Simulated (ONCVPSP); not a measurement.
**Pseudopotential generation for Sb: ONCV, PBE, scalar-relativistic.**

The input file (ONCVPSP 4.0.1):

```
# ATOM AND REFERENCE CONFIGURATION
# atsym  z   nc   nv     iexc    psfile
  Sb 51.00    7    4        4      upf
#
#   n    l    f
    1    0    2.00
    2    0    2.00
    2    1    6.00
    3    0    2.00
    3    1    6.00
    3    2   10.00
    4    0    2.00
    4    1    6.00
    4    2   10.00
    5    0    2.00
    5    1    3.00
#
# PSEUDOPOTENTIAL AND OPTIMIZATION
# lmax
    2
#
#   l,   rc,      ep,       ncon, nbas, qcut
    0    1.45    0.00    5    9    4.10
    1    1.15    0.00    4    7   11.10
    2    1.55    0.00    4    8    8.60
#
# LOCAL POTENTIAL
# lloc, lpopt,  rc(5),   dvloc0
    4    5    0.80    2.00
#
# VANDERBILT-KLEINMAN-BYLANDER PROJECTORs
# l, nproj, debl
    0    2    2.60
    1    2    2.30
    2    2    1.00
#
# MODEL CORE CHARGE
# icmod, fcfact, rcfact
    1    0.25    0.00
#
# LOG DERIVATIVE ANALYSIS
# epsh1, epsh2, depsh
   -5.00    5.00    0.04
#
# OUTPUT GRID
# rlmax, drl
    6.00    0.01
#
# TEST CONFIGURATIONS
# ncnf
    4
# nvcnf
#   n    l    f
    4
    4    1    6.00
    4    2   10.00
    5    0    2.00
    5    1    2.00
#
    4
    4    1    6.00
    4    2   10.00
    5    0    2.00
    5    1    1.00
#
    4
    4    1    6.00
    4    2   10.00
    5    0    2.00
    5    1    0.00
#
    4
    4    1    6.00
    4    2   10.00
    5    0    0.00
    5    1    5.00
#
```

Command:

```bash
oncvpsp.x < Sb.dat > Sb.out
```

Resulting log (shortened: citation, most of the input echo, consistency checks and plot data are left out):

```
ONCVPSP  (Optimized Norm-Conservinng Vanderbilt PSeudopotential)
scalar-relativistic version 4.0.1

#   n    l    f        energy (Ha)
    1    0    2.00    -1.1137177E+03
    2    0    2.00    -1.6947481E+02
    2    1    6.00    -1.5214197E+02
    3    0    2.00    -3.3226150E+01
    3    1    6.00    -2.7576610E+01
    3    2   10.00    -1.8957814E+01
    4    0    2.00    -5.4695594E+00
    4    1    6.00    -3.7406078E+00
    4    2   10.00    -1.2313839E+00
    5    0    2.00    -4.7152657E-01
    5    1    3.00    -1.7742736E-01

Reference configufation results
  iterations    25
  all-electron total energy (Ha)   -6.48145081D+03

Begin loop to  construct optimized pseudo wave functions
and semi-local pseudopoentials for all angular momenta

   Wellstate for l =  0  n =  7
     eigenvalue =   2.1285
     asymptotic potential =   2.6285
     half-point radius =  3.8199

Calculating optimized projector #   1

 for l=   0

    Fraction of norm inside rc  0.131193
    Optimizing pswf for qcut=   4.10 a_B^-1,  ecut=   8.41 Ha

optimize: ERROR ps0norm > uunorm, code will stop
```

The run stopped because the continuity conditions at rc already need more norm inside rc than the all-electron wave has, so norm conservation cannot be met.

The run took about 0.53 s on one core of a shared server CPU.
